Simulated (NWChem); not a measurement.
# GaH4SCl; SMILES of its parts S.[Cl][GaH2]

```xyz
7

Ga     0.8499     0.2657     0.0328
H      1.3351     0.1507    -1.4491
H      1.6942     0.1080     1.3393
Cl    -0.9779     1.4595     0.2867
S     -0.4150    -2.0429     0.1601
H     -1.1322    -1.6754     1.2455
H     -1.3876    -1.6407    -0.6883
```
Atoms are numbered in this order, from 1.

Results from NWChem. Pople sets run with spherical d functions. Geometry: optimised at PBE0/def2-SVP. Vzz is the largest principal value of the second derivative of the potential at the nucleus (NWChem prints the opposite sign); η is the asymmetry. Non-relativistic.

Question: Predict the results for PBE0/6-31G*. Quantities: Vzz Ga1 (a.u.); η Ga1; Vzz Cl4 (a.u.); η Cl4; Vzz S5 (a.u.); η S5.

Answer: 
```
Quantity        Result
--------------  ------
Vzz Ga1 (a.u.)   1.955
η Ga1             0.88
Vzz Cl4 (a.u.)   1.652
η Cl4             0.24
Vzz S5 (a.u.)   -1.939
η S5              0.71
```
